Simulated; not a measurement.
Reactions of `C[CH2][Al]([CH3])[F]`.

Gas-phase electronic energies from the program, PBE0-D4/def2-TZVP geometries. CCSD(T)/CBS is the MP2 limit (def2-TZVPP, def2-QZVPP) plus CCSD(T) − MP2 in def2-TZVPP, frozen cores. This one scheme is used for every species. Functionals use def2-TZVPP. B3LYP here is the variant with VWN-RPA as its local correlation; programs differ in this. Elements past krypton have def2 core potentials. For Br, Ge, I, Sn outer-core shells are correlated without core-valence functions, which leaves a few kJ/mol of doubt a bond. Scalar relativity is left out up to krypton. Each species was taken in one conformer, which may not be the lowest.

| reaction | ωB97X-V (eV) | B3LYP-D4 (eV) | CCSD/CBS(def2) (eV) | CCSD(T)/CBS(def2) (eV) |
| --- | --- | --- | --- | --- |
| `C[CH2][Al]([CH3])[F]` + `[OH][GeH3]` → `[CH3][Al]([F])[O][GeH3]` + ethane | -1.77 | -1.81 | -1.82 | -1.79 |
| `C[CH2][Al]([CH3])[F]` + BH₃ → `[BH2][Al]([CH3])[CH2]C` + H–F | 2.37 | 2.40 | 2.35 | 2.33 |
| `C[CH2][Al]([CH3])[F]` + `N[SiH3]` → `[CH3][Al]([F])[NH][SiH3]` + ethane | -1.24 | -1.27 | -1.28 | -1.27 |
| `C[CH2][Al]([CH3])[F]` + `[SH][Zn][Cl]` → `C[S][Zn][Cl]` + `[CH3][Al]([CH3])[F]` | 0.07 | 0.04 | 0.08 | 0.07 |
| `C[CH2][Al]([CH3])[F]` + `[CH3][Sn][Br]` → `C[CH2][Al]([F])[Br]` + `[CH3][Sn][CH3]` | 0.20 | 0.27 | 0.16 | 0.16 |
| `C[CH2][Al]([CH3])[F]` + `C[Si](O)(F)F` → `C[CH2][Al]([OH])[F]` + `C[Si](C)(F)F` | -0.31 | -0.32 | -0.30 | -0.31 |
| `C[CH2][Al]([CH3])[F]` + HI → `[CH3][Al]([F])[I]` + ethane | -1.73 | -1.72 | -1.80 | -1.78 |
| `C[CH2][Al]([CH3])[F]` + H–F → `[CH3][Al]([F])[F]` + ethane | -2.11 | -2.13 | -2.13 | -2.09 |
| `C[CH2][Al]([CH3])[F]` + H–F → `[CH3][Al]([F])[CH2]F` + CH₄ | 0.44 | 0.41 | 0.58 | 0.60 |
| `C[CH2][Al]([CH3])[F]` + `OC(F)O[SiH2]F` → `[CH3][Al]([F])[SiH2]F` + `CCOC(O)F` | 1.80 | 1.84 | 1.92 | 1.90 |

Largest T1 diagnostic: 0.014, for `[SH][Zn][Cl]`.

Wall times of runs on species here (2 to 15 atoms): PBE0-D4/def2-TZVPP single point (26 runs), 0.15 to 4.3 s each on 2 to 4 threads, plus one NVIDIA H100 GPU for one of the runs; CCSD(T)/def2-TZVPP single point (24 runs), 0.25 s to 16 min each on 2 to 4 threads, plus one NVIDIA H100 GPU for one of the runs. They ran on various AMD EPYC, Arm Neoverse and Intel Xeon processors (where recorded). Some hosts and some GPUs were shared with other jobs. The program was a development build.
